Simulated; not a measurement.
A set of 12 reactions (ligand exchange), with CCSD(T)/CBS values in kJ/mol:

| reaction | ΔE |
| --- | --- |
| `OB[SiH3]` + `OCS` → `[SiH3]BOCS` + H₂O | -16.0 |
| `BCO[SiH2][AlH2]` + `CCCS` → `CCC[S][AlH2]` + `BCO[SiH3]` | -130.8 |
| `C[SiH](Cl)[SnH3]` + HBr → `C[SiH](Cl)Br` + `[SnH4]` | -74.6 |
| `CC[CH2][ZnH]` + `NCF` → `FC[NH][ZnH]` + `CCC` | -51.6 |
| `Br[SiH2]C1=CN1` + `[NH2][AlH2]` → `[AlH2][NH][SiH2]Br` + `C1=CN1` | -35.9 |
| `CO[Si]N` + CH₃SH → `CS[Si]N` + CH₃OH | 32.9 |
| `[AlH2][C@@H]1[SiH2][C@H]1[SiH3]` + `[SH][AlH][SH]` → `[SiH3][S][AlH][SH]` + `[AlH2][CH]1C[SiH2]1` | -47.0 |
| `F[BH][GaH][F]` + CH₃NH₂ → `CNBF` + `[F][GaH2]` | -167.0 |
| `BN1[SiH2]C1F` + `C[SiH](F)P` → `BP[SiH](C)F` + `FC1N[SiH2]1` | 86.7 |
| `[F][Sn][Cl]` + CH₃SH → `C[S][Sn][Cl]` + H–F | 0.0 |
| `CO[SiH](C)Cl` + CH₃SH → `CO[SiH](Cl)SC` + CH₄ | -60.8 |
| `C[SiH2][B]([AlH2])[SiH3]` + `CCN` → `CC[NH][AlH2]` + `C[SiH2]B[SiH3]` | -99.6 |

Computed with an electronic-structure code on PBE0-D4/def2-TZVP structures; ΔE is electronic, products minus reactants. CBS: MP2 limit from def2 TZ/QZ plus the TZ coupled-cluster correction, frozen cores. This one scheme is used for every species. DFT in def2-TZVPP. Elements past krypton have def2 core potentials. For Br, Ga, Sn outer-core shells are correlated without core-valence functions, which leaves a few kJ/mol of doubt a bond. Scalar relativity is left out up to krypton. Each species was taken in one conformer, which may not be the lowest.

Task: Give the mean, mean absolute and largest difference (level minus CCSD(T)/CBS, kJ/mol) for: PBE-D4, r2SCAN-D4, PBE0-D4, ωB97X-V, ωB97M-V, B2PLYP, r2SCAN, MP2/def2-TZVPP, SCS-MP2/def2-TZVPP, CCSD/def2-TZVPP, CCSD(T)/def2-TZVPP, MP2/def2-QZVPP, SCS-MP2/def2-QZVPP, HF/CBS(def2). (Best estimate.)

Result: The calculation gave: 
```
             level  mean  mean absolute  largest
            PBE-D4   2.7            7.3     15.4
         r2SCAN-D4  -0.3            4.1     -7.1
           PBE0-D4   1.1            5.4     11.4
           ωB97X-V   2.5            4.1     18.7
           ωB97M-V   1.0            4.3     12.4
            B2PLYP   0.7            4.7     11.2
            r2SCAN   0.0            4.2      8.2
    MP2/def2-TZVPP  -3.2            4.3     -9.9
SCS-MP2/def2-TZVPP  -0.7            4.9    -10.2
   CCSD/def2-TZVPP   1.7            4.0      7.6
CCSD(T)/def2-TZVPP   0.8            2.0      4.1
    MP2/def2-QZVPP  -3.6            4.1    -11.1
SCS-MP2/def2-QZVPP  -1.2            4.4     -9.7
      HF/CBS(def2)   1.5           12.8     29.6
```

The largest T1 diagnostic in the set is 0.016, for `[F][Sn][Cl]` (customary mark 0.02).

CCSD(T)/CBS is a level of theory with its own doubt, and the functionals carry their triple-zeta basis error, so these figures describe this set and don't rank the functionals.

Wall-clock times of runs on species here (2 to 15 atoms): PBE-D4/def2-TZVPP single point (46 runs), 0.2 to 5 s each on 2 to 4 threads, plus one NVIDIA H100 GPU for one of the runs; B97M-V/def2-TZVPP single point (35 runs), 0.45 to 17 s each on 2 to 4 threads; PBE0-D4/def2-TZVP relaxation (46 runs), 0.76 s to 2.5 min each on 2 to 4 threads, plus one NVIDIA H100 GPU for one of the runs; PBE0-D4/def2-TZVP vibrational analysis (34 runs), 0.8 s to 3.7 min each on 2 to 4 threads. They ran on various AMD EPYC, Arm Neoverse and Intel Xeon processors (where recorded). Some hosts and some GPUs were shared with other jobs. The program was a development build.
